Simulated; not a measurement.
All-electron atom: U II in [Rn] 5f(up 2.625, down 0.375) 7s2 (fractional occupations, a model configuration).

Calculated with a radial shooting solver on a logarithmic mesh with Libxc functionals: non-relativistic Kohn-Sham, PBE, spin-polarised, spherical densities, point nucleus; relativity is left out, which matters for an element this heavy.

Energy parts (hartree):
total: -25668.1809
kinetic: 25663.0204
electron-nucleus: -60861.8487
Hartree: 9965.5231
exchange-correlation: -434.8756

Orbitals (lengths in bohr, moments of r in powers of bohr; r(90%) holds 90 % of the orbital's charge):
orbital,occ.,eigenvalue (hartree),<r>,<r^4>,r(90%)
1s down,1,-3691.853,0.01644,3.278e-07,0.0292
1s up,1,-3691.853,0.01644,3.278e-07,0.0292
2s up,1,-640.3644,0.06880,0.00005131,0.105
2s down,1,-640.3638,0.06879,0.00005131,0.105
2p up,3,-619.5320,0.05801,0.00003181,0.0935
2p down,3,-619.5317,0.05801,0.00003181,0.0935
3s up,1,-161.4789,0.1713,0.001652,0.249
3s down,1,-161.4679,0.1713,0.001652,0.249
3p up,3,-151.2953,0.1625,0.001433,0.241
3p down,3,-151.2853,0.1625,0.001433,0.241
3d up,5,-132.2733,0.1408,0.0009152,0.217
3d down,5,-132.2660,0.1408,0.0009152,0.217
4s up,1,-40.86976,0.3657,0.03204,0.520
4s down,1,-40.86576,0.3657,0.03203,0.520
4p up,3,-36.17430,0.3652,0.03299,0.525
4p down,3,-36.17001,0.3651,0.03298,0.525
4d up,5,-27.42382,0.3615,0.03441,0.533
4d down,5,-27.41856,0.3615,0.03439,0.533
4f up,7,-15.31124,0.3487,0.03556,0.538
4f down,7,-15.30269,0.3487,0.03551,0.538
5s up,1,-9.14448,0.7569,0.5711,1.07
5s down,1,-9.10372,0.7560,0.5684,1.06
5p up,3,-7.33505,0.7897,0.6951,1.12
5p down,3,-7.29139,0.7886,0.6916,1.12
5d up,5,-4.18065,0.8801,1.157,1.28
5d down,5,-4.13122,0.8788,1.153,1.28
6s up,1,-1.62462,1.674,13.91,2.37
6s down,1,-1.58682,1.685,14.33,2.39
6p up,3,-1.11317,1.871,22.68,2.68
6p down,3,-1.08281,1.888,23.60,2.71
5f up,2.625,-0.67359,1.286,7.798,2.03
5f down,0.375,-0.62352,1.301,8.466,2.06
7s up,1,-0.32565,4.126,512.8,5.86
7s down,1,-0.32139,4.164,531.8,5.92

The highest occupied level is 7s down at -8.745 eV. The density falls to 0.001 e/bohr^3 at r = 5.28 bohr. Spin moment in Bohr magnetons: 2.25.

Timing: the calculation behind this took 0.28 s of wall time on one thread (processor not recorded).
